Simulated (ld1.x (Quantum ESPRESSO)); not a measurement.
PBE PAW dataset for Ta, scalar-relativistic all-electron reference.

ld1.x (Quantum ESPRESSO) 7.5 input, shortened:

```
&input
   title='Ta', zed=73., rel=1, dft='PBE', iswitch=3,
   config='[Xe] 4f14 5d3 6s2 6p0'
 /
 &inputp
   pseudotype=3, lpaw=.true., tm=.true., lloc=-2, rcloc=1.90,
   nlcc=.true., new_core_ps=.true., rcore=1.05,
   which_augfun='BESSEL', rmatch_augfun=1.75
 /
6
5S  1  0   2.00   0.00  1.60  2.10  0.0
6S  2  0   2.00   0.00  1.60  2.10  0.0
5P  2  1   6.00   0.00  1.95  2.40  0.0
6P  3  1   0.00   0.00  1.95  2.40  0.0
5D  3  2   3.00   0.00  2.45  3.05  0.0
5D  3  2   0.00   0.20  2.45  3.05  0.0
 &test
   configts(1)='5s2 5p6 5d3 6s2 6p0'
 /
```

All-electron outer shells of the reference configuration (PBE, scalar-relativistic, ld1.x):

```tsv
shell	level (eV)	outermost node (bohr)	outermost maximum (bohr)
4d	-222.19	0.22	0.46
5s	-73.00	0.54	0.98
5p	-39.40	0.58	1.13
4f	-24.70	–	0.44
6s	-5.44	1.32	2.78
5d	-3.59	0.65	1.58
6p	-1.39	1.60	3.89
```

**Question.** Does the generator finish with these settings?

**Answer.** Yes, a potential is produced and its reference levels are reproduced.

**Question.** Estimate the cutoffs (Ry, on a coarse ladder) from which the occupation-weighted sum of valence levels, in a spherical-Bessel basis at the reference potential, stays within 10 and 1 mRy of its value at 400 Ry.

**Answer.** 21 Ry and 35 Ry.

**Question.** Does the potential have ghost states?

**Answer.** No extra level below or beside the all-electron valence levels (s, p, d, f tested).

**Question.** Is the overlap operator S = 1 + Σ q|β⟩⟨β| positive definite (Bessel basis up to 400 Ry)?

**Answer.** Yes: its lowest eigenvalue is 0.05 (s channel).

**Question.** Which valence shell sets the plane-wave cutoff?

**Answer.** 6s: its level needs 25 Ry to come within 1 mRy, against 15 Ry for 5s.

Its largest configuration-test error is -9.3 meV (5s2 5p6 5d4 6s0 6p0). Test run stopped at test 5 of 7 (negative rho), 1 before it not solved. Not counted: 5s2 5p6 5d2 6s0 6p0 (solver errors, printed error -884 eV).

Cost: the calculation behind this took 2.5 s on one thread (processor not recorded).
